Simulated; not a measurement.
Exchange energies: the exact (Fock) value of the Kohn-Sham orbitals and density-functional approximations, as 100 (|E| - |E exact|)/|E exact|, negative where the magnitude is too small. Species: Og [Rn] 5f14 6d10 7s2 7p6; Sm59+ [He] 2s1; H 1s1; As [Ar] 3d10 4s2 4p3. All-electron calculation, non-relativistic Kohn-Sham, exchange-only B88, spin-polarised, spherical densities, point nucleus. Program: a radial shooting solver on a logarithmic mesh with Libxc functionals. Every spin shell is full or empty, so the densities are truly spherical. Functionals are evaluated on that one density, not self-consistently.

functional,Og,Sm59+,H,As
exact (hartree),-645.709,-44.3871,-0.307263,-81.3525
LDA,-3.22,-13.16,-14.01,-5.61
B88,+0.01,-0.41,-0.44,+0.20
WC,-0.56,-3.36,-3.64,-0.88
G96,+0.45,-0.17,-0.06,+0.44
EV93,-0.64,+4.06,+4.33,+0.21
revTPSS,-0.90,+0.20,+0.21,-0.66
r2SCAN,-0.30,-0.32,+0.24,+0.08
MS2,-0.71,+0.31,+0.33,-0.29

Cost: 4 timed runs behind this took 0.14 to 0.76 s of wall time each, on one thread (processor not recorded).
